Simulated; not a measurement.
H$_{2}$BO$_{2}$, charge +1, singlet, at a GFN2-xTB geometry (a state made from the parent by changing its charge). Base run: B3LYP/pcseg-1.

The input:
Input:
```yaml
crystal:
  periodic: [false, false, false]
  atoms:
    - {symbol: O, position_ang: [1.14874976, 0.11439315, -0.40506239]}
    - {symbol: B, position_ang: [0.00000000, 0.00000000, -0.00000000]}
    - {symbol: O, position_ang: [-1.14874976, -0.11439315, 0.40506239]}
    - {symbol: H, position_ang: [2.04754253, 0.12724680, -0.72918209]}
    - {symbol: H, position_ang: [-2.04754253, -0.12724680, 0.72918209]}
basis:
  gaussian:
    orbitals: pcseg-1.json
hamiltonian:
  xc: b3lyp
total_charge: 1
```
The basis file holds pcseg-1 in the JSON format of the Basis Set Exchange.

The base run was repeated with changes; each row names its change, and settings that it needs were set with it.

```json
[
 {"change": "base", "basis functions": "52", "E (Eh)": "-176.24400"},
 {"change": "basis = 6-31G", "basis functions": "31", "E (Eh)": "-176.22448"},
 {"change": "basis = 3-21G", "basis functions": "31", "E (Eh)": "-175.30794"},
 {"change": "basis = pcseg-0", "basis functions": "31", "E (Eh)": "…"},
 {"change": "basis = def2-SVP", "basis functions": "52", "E (Eh)": "…"},
 {"change": "basis = cc-pVDZ", "basis functions": "52", "E (Eh)": "-176.28096"},
 {"change": "basis = 6-31G**", "basis functions": "55", "E (Eh)": "-176.27791"},
 {"change": "basis = 6-31+G*", "basis functions": "61", "E (Eh)": "-176.27272"},
 {"change": "basis = 6-311++G**", "basis functions": "80", "E (Eh)": "-176.33134"},
 {"change": "basis = aug-pcseg-1", "basis functions": "87", "E (Eh)": "-176.25146"},
 {"change": "basis = def2-TZVP", "basis functions": "…", "E (Eh)": "…"},
 {"change": "basis = pc-2", "basis functions": "…", "E (Eh)": "…"},
 {"change": "basis = cc-pVQZ", "basis functions": "225", "E (Eh)": "-176.36473"}
]
```

Complete the blanks.


- basis = pcseg-0, E (Eh): -175.78898
- basis = def2-SVP, E (Eh): -176.15112
- basis = def2-TZVP, basis functions: 105
- basis = def2-TZVP, E (Eh): -176.35445
- basis = pc-2, basis functions: 118
- basis = pc-2, E (Eh): -176.36122

Totals compare only among sets that treat the same electrons; sets with core potentials leave the core out.
